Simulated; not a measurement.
Reactions of `OC(Cl)O[SiH3]`.

Isolated molecules relaxed with PBE0-D4/def2-TZVP; ΔE leaves out vibrations. CCSD(T)/CBS adds triple-zeta CCSD(T) − MP2 to the extrapolated MP2 energy (def2 sets, frozen cores). This one scheme is used for every species, atoms too. For atomizations the MP2-based limit and the directly extrapolated one differ by several kJ/mol either way, and by 10 to 25 for some Ge, Se and Sn compounds, so smaller differences from it don't rank the levels. Functionals use def2-TZVPP. Open shells (•) are unrestricted, without spin–orbit coupling. Spin–orbit coupling would lower the free atoms: a little for C, Cl, O, Si. Each species was taken in one conformer, which may not be the lowest.

| reaction | CCSD(T)/CBS(def2) (kJ/mol) |
| --- | --- |
| `OC(Cl)O[SiH3]` + `N=C(F)CN` → `NC/C(F)=N/[SiH3]` + `OC(O)Cl` | 41 |
| `OC(Cl)O[SiH3]` → `C[Si](O)(O)Cl` | -433 |
| `OC(Cl)O[SiH3]` → `OC(O)Cl` + `[SiH2]` | ? |
| `OC(Cl)O[SiH3]` + CH₃OH → `COC(O)Cl` + `O[SiH3]` | -15 |
| `OC(Cl)O[SiH3]` + `O[Si](O)(F)O[SiH3]` → `O[Si](F)(O[SiH3])O[SiH3]` + `OC(O)Cl` | -19 |
| `OC(Cl)O[SiH3]` + `[OH][Al]([F])[SH]` → `[F][Al]([SH])[O][SiH3]` + `OC(O)Cl` | ? |
| `OC(Cl)O[SiH3]` + `CB(N)O` → `CB(N)O[SiH3]` + `OC(O)Cl` | -5 |
| `OC(Cl)O[SiH3]` → C• + Cl• + 5 H• + 2 O• + Si• | 3493 |
| `OC(Cl)O[SiH3]` + H–F → `FC(Cl)O[SiH3]` + H₂O | 4 |
| `OC(Cl)O[SiH3]` → `OC(O)[SiH2]Cl` | ? |

Q: Fill in the missing values. (Best estimate.)

A: the program gave: `OC(Cl)O[SiH3]` → `OC(O)Cl` + `[SiH2]`: +320.6 kJ/mol; `OC(Cl)O[SiH3]` + `[OH][Al]([F])[SH]` → `[F][Al]([SH])[O][SiH3]` + `OC(O)Cl`: -24.8 kJ/mol; `OC(Cl)O[SiH3]` → `OC(O)[SiH2]Cl`: -29.8 kJ/mol.

Largest T1 diagnostic: 0.014, for `[SiH2]`.

Wall times of runs on species here (2 to 14 atoms): PBE0-D4/def2-TZVPP single point (19 runs), 0.15 to 4.7 s each on 2 to 4 threads, plus one NVIDIA H100 GPU for 2 of the runs; PBE0-D4/def2-TZVP vibrational analysis (17 runs), 0.8 s to 3.5 min each on 2 to 4 threads. They ran on various AMD EPYC and Arm Neoverse processors (where recorded). Some hosts and some GPUs were shared, so the times are rough. The program was a development build.
